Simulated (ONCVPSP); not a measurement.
## nickel: excitation energies, all-electron against ONCV

Ni, optimised norm-conserving Vanderbilt (ONCV), made with ONCVPSP 4.0.1 (PBE, scalar-relativistic). Core [Ne] 3s2, reference 3p6 3d8 4s1.5 4p0.5. Waves: 4s: rc 2.15 bohr, ncon 4, nbas 9, qcut 3.5 1/bohr, 1 projector; 3p+4p: rc 1.50 bohr, ncon 4, nbas 7, qcut 9.4 1/bohr, 2 projectors; 3d: rc 1.15 bohr, ncon 3, nbas 7, qcut 13.4 1/bohr, 1 projector. Local part: polynomial inside 0.85 bohr (lpopt 1, dvloc0 2 Ha). Core correction: Teter function, fcfact 5.25, rcfact 1.1.

Energies are relative to the spin-unpolarised reference configuration 3p6 3d8 4s1.5 4p0.5; without spin polarisation the order of configurations can differ from experiment. Not all tests gave a result: 1 of 4 tests not solved or not reliable.

```
valence configuration  charge  ΔE all-electron (eV)  error AE − PS (meV)
      3p6 3d8 4s2 4p0       0                -2.253                 -0.9
      3p6 3d8 4s1 4p0      +1                 7.070                 -1.0
      3p6 3d8 4s0 4p0      +2                24.421                  -17
```

Note: ghosts flagged at negative energy: s at -114.6 eV; no localised positive-energy state flagged. A true bound ghost makes a file unfit for plane-wave use.

Cost: the ONCVPSP run behind this took 3.9 s on one thread (processor not recorded).
